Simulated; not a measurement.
Reactions of C4H8S (`CC1CCS1`).

Program: an electronic-structure code. Geometries: PBE0-D4/def2-TZVP. ΔE: electronic, gas phase. CCSD(T)/CBS adds triple-zeta CCSD(T) − MP2 to the extrapolated MP2 energy (def2 sets, frozen cores). This one scheme is used for every species, atoms too. Open shells (•) are unrestricted, without spin–orbit coupling. Spin–orbit coupling would lower the free atoms: a little for C, S. One conformer a species, not always the lowest.

Order these by ΔE at CCSD(T)/CBS, lowest first. (Estimate.)
A. `CC1CCS1` + `CB(N)Cl` → `CNB(C)Cl` + `C1CSC1`
B. `CC1CCS1` → 4 C• + 8 H• + S•
C. `CC1CCS1` → `C=CC(C)S`
D. `CC1CCS1` → `C1CSC1` + `[CH2]` (triplet)
E. `CC1CCS1` + H₂O → `OC1CCS1` + CH₄
F. `CC1CCS1` → `C=C(C)CS`
G. `CC1CCS1` + H₂ → `C1CSC1` + CH₄

G (-53.4 kJ/mol), F (+3.7 kJ/mol), C (+12.1 kJ/mol), E (+33.0 kJ/mol), A (+45.8 kJ/mol), D (+449.8 kJ/mol), B (+5088.1 kJ/mol).

Largest T1 diagnostic: 0.011, for `[CH2]` (triplet).

Wall times of runs on species here: PBE0-D4/def2-TZVP relaxation (11 runs), 0.15 to 34 s each. They ran on 2 to 4 threads of various AMD EPYC and Arm Neoverse processors (where recorded). Some shared hosts; development build.
